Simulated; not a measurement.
`CN([SiH3])[SiH2]O` → `C[SiH2]O[SiH2]N`  (isomerisation)

Gas-phase electronic energies from the program, PBE0-D4/def2-TZVP geometries. CCSD(T)/CBS is the MP2 limit (def2-TZVPP, def2-QZVPP) plus CCSD(T) − MP2 in def2-TZVPP, frozen cores. Each species was taken in one conformer, which may not be the lowest.

```json
{"species": "`CN([SiH3])[SiH2]O`", "CCSD(T)/CBS(def2) energy (Eh)": "-751.58704"}
{"species": "`C[SiH2]O[SiH2]N`", "CCSD(T)/CBS(def2) energy (Eh)": "-751.64149"}
```

Work out ΔE.

ΔE = (-751.64149) − (-751.58704) = -0.05445 Eh = -34.2 kcal/mol.

Largest T1 diagnostic among the species: 0.011.

From PBE to PBE0 (25 % exact exchange), in def2-TZVPP and without D4, ΔE moves by −1.1 kcal/mol. The D4 term adds +1.4 kcal/mol with B3LYP and +0.7 kcal/mol with PBE0; it sums over pairs of atoms, weighted by their polarisabilities, and B3LYP, whose exchange is more repulsive, gets the larger term. In def2-TZVPP, CCSD(T) changes the Hartree–Fock value by +3.9 kcal/mol (the triples alone add +0.8 kcal/mol) and MP2 changes it by +3.4 kcal/mol.

B3LYP here is the variant with VWN-RPA as its local correlation; programs differ in this.

Wall times of runs on species here: CCSD(T)/def2-TZVPP single point (2 runs), 11 s to 12 min each. They ran on 2 to 4 threads of AMD EPYC 7R13 or Arm Neoverse V2, plus one NVIDIA H100 GPU for one of the runs. Shared hosts and GPUs; development build.
